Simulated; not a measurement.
C2H7AlSe, SMILES `[CH3][AlH][Se]C`. The species carries charge 0 and has multiplicity 1.

Cartesian coordinates in Å:
```
C 0.2639 1.6056 0.6325
Al -1.1937 0.8776 -0.4394
Se -1.1968 -1.3421 -1.0841
C 0.5037 -1.9362 -0.3004
H 0.0411 1.4946 1.6995
H 1.2161 1.1029 0.4470
H 0.3980 2.6743 0.4437
H -2.4561 1.7127 -0.9086
H 0.5752 -1.6309 0.7405
H 0.5101 -3.0228 -0.3602
H 1.3386 -1.5357 -0.8705
```

Question: What are the harmonic wavenumbers in cm⁻¹ at PBE0-D4/def2-TZVP (finite differences of forces, unscaled)? (Best estimate.)

Answer: the program gave: 15i, 54, 101, 117, 193, 372, 406, 558, 604, 648, 664, 743, 911, 925, 1216, 1306, 1439, 1441, 1468, 1470, 1927, 3037, 3083, 3113, 3133, 3181, 3187.

Wall-clock time of a run on this molecule: PBE0-D4/def2-TZVP vibrational analysis, 2.9 min. It ran on 4 threads of Arm Neoverse V1. Shared host; development build.
